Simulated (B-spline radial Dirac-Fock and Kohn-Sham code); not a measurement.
**K-line shifts caused by a second vacancy in Th¹³⁺**

System: thorium as Th¹³⁺, configuration [Xe] 4f14 5d9.

Input file task.json (cfg lists n, l and occupation; rrms is the nuclear radius in fm):

```json
{"items": [{
  "Z": 90,
  "q": 13,
  "cfg": [[1, 0, 2], [2, 0, 2], [2, 1, 6], [3, 0, 2], [3, 1, 6], [3, 2, 10], [4, 0, 2], [4, 1, 6], [4, 2, 10], [4, 3, 14], [5, 0, 2], [5, 1, 6], [5, 2, 9]],
  "A": 232,
  "rrms": 5.7848,
  "do": ["binding", "quiet", "double"]
}]}
```

Run with: `python xray_run.py task.json out`

Calculated with a radial finite-basis atomic code, using Dirac-Fock ΔSCF + Breit + QED. Each two-hole energy is an average over J within one jj subconfiguration, not an observable level; in light atoms, where LS coupling holds, the j-resolved values are not observed lines, and for a K spectator the Kα1 hypersatellite is nearly forbidden. Electron correlation is not included.

Lines without a spectator: Kα2 (K-L2) 89951.9 eV, Kα1 (K-L3) 93344.9 eV, Kβ3 (K-M2) 104809.6 eV, Kβ1 (K-M3) 105593.9 eV. Shifts in eV with one spectator hole (a dash: not computed, or left out as unreliable):

| spectator hole | Kα2 | Kα1 | Kβ3 | Kβ1 |
| --- | --- | --- | --- | --- |
| K (1s) | +1347.7 | +1507.7 | +1762.6 | +1801.0 |
| L2 (2p1/2) | +188.1 | +270.5 | – | +471.9 |
| L3 (2p3/2) | +110.5 | +133.2 | +301.2 | – |
| M2 (3p1/2) | – | +46.3 | +79.6 | +95.4 |
| M3 (3p3/2) | +18.60 | – | +57.0 | +59.8 |
| M4 (3d3/2) | +5.55 | +2.92 | – | – |
